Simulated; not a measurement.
The numbers below are computed, except where a source is named.
Fr-, configuration [Rn] 7s2.

Level of theory: scalar-relativistic Kohn-Sham, LDA (Slater exchange, Perdew-Wang correlation), spin-unpolarised, spherical densities, point nucleus; hard spherical wall at 7 bohr (a radial shooting solver on a logarithmic mesh with Libxc functionals).

Energy parts (eV):
part                       energy
total                  -659765.84
kinetic                 760060.33
electron-nucleus      -1658841.51
Hartree                 250326.87
exchange-correlation    -11311.52

Orbitals (lengths in bohr, moments of r in powers of bohr; r(90%) holds 90 % of the orbital's charge):
1s: occ. 2; eigenvalue (eV) -101335.4; <r> 0.01480; r(90%) 0.0273
2s: occ. 2; eigenvalue (eV) -18532.97; <r> 0.06221; r(90%) 0.0970
2p: occ. 6; eigenvalue (eV) -15663.98; <r> 0.05720; r(90%) 0.0935
3s: occ. 2; eigenvalue (eV) -4565.343; <r> 0.1605; r(90%) 0.236
3p: occ. 6; eigenvalue (eV) -3757.258; <r> 0.1636; r(90%) 0.245
3d: occ. 10; eigenvalue (eV) -2996.168; <r> 0.1484; r(90%) 0.230
4s: occ. 2; eigenvalue (eV) -1097.819; <r> 0.3503; r(90%) 0.501
4p: occ. 6; eigenvalue (eV) -833.3961; <r> 0.3754; r(90%) 0.543
4d: occ. 10; eigenvalue (eV) -547.4273; <r> 0.3916; r(90%) 0.581
4f: occ. 14; eigenvalue (eV) -236.7703; <r> 0.3972; r(90%) 0.622
5s: occ. 2; eigenvalue (eV) -214.2266; <r> 0.7492; r(90%) 1.06
5p: occ. 6; eigenvalue (eV) -135.8751; <r> 0.8474; r(90%) 1.21
5d: occ. 10; eigenvalue (eV) -50.0326; <r> 1.035; r(90%) 1.52
6s: occ. 2; eigenvalue (eV) -21.1357; <r> 1.764; r(90%) 2.54
6p: occ. 6; eigenvalue (eV) -4.9761; <r> 2.302; r(90%) 3.42
7s: occ. 2; eigenvalue (eV) 5.0413; <r> 4.147; r(90%) 5.53
6d: occ. 0; eigenvalue (eV) 7.3109; <r> 3.800; r(90%) 5.34
7p: occ. 0; eigenvalue (eV) 8.9708; <r> 4.378; r(90%) 5.79

The highest occupied level is 7s at 5.041 eV. Summed over all electrons, <r^2> = 104.8 bohr^2, which gives a Langevin (diamagnetic) susceptibility term of -83 x 10^-6 cm^3/mol.

Cost: the run behind this needed 0.16 s on one thread (processor not recorded).
